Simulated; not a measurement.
Values are calculated unless marked as measured or tabulated.
Fractional charge and spin in the 7s shell of seaborgium: the spin-up occupation runs from 0 to 1 and the spin-down occupation from 0 to 1; the fullest corner is Sg, [Rn] 5f14 6d(up 2, down 2) 7s(up 1, down 1). Code: a radial shooting solver on a logarithmic mesh with Libxc functionals. Model: scalar-relativistic Kohn-Sham, BLYP, spin-polarised, spherical densities, finite nucleus; Fermi nuclear charge, rms radius of each element as measured or else 0.836 A^(1/3) + 0.57 fm. Energy (eV) minus the two flat planes that join the four corners (they meet along the diagonal where the two added fractions sum to one electron); zero is where a piecewise linear energy would lie.

| down \ up | 0 | 0.5 | 1 |
|---|---|---|---|
| 0 | 0.000 | -0.906 | 0.000 |
| 0.5 | -0.906 | 0.143 | -0.812 |
| 1 | 0.000 | -0.812 | 0.000 |

Corners above the fullest one (they belong to Sg+ and the next ion): (up 1, down 0) 9.905 eV, (up 0, down 1) 9.905 eV, (up 0, down 0) 27.263 eV. With half an added electron in each spin the energy lies 0.143 eV from the planes, and with half an added electron in spin up alone -0.906 eV. The planes are only a guide here: the flat-plane condition holds for ground states with one frontier orbital, while this shell lies below other occupied shells, so the corners above the fullest one are inner-hole states and not the ground states of those ions.

Run times: 6 timed runs behind this needed 0.29 to 0.3 s of wall time each (median 0.29 s), on one thread (processor not recorded).
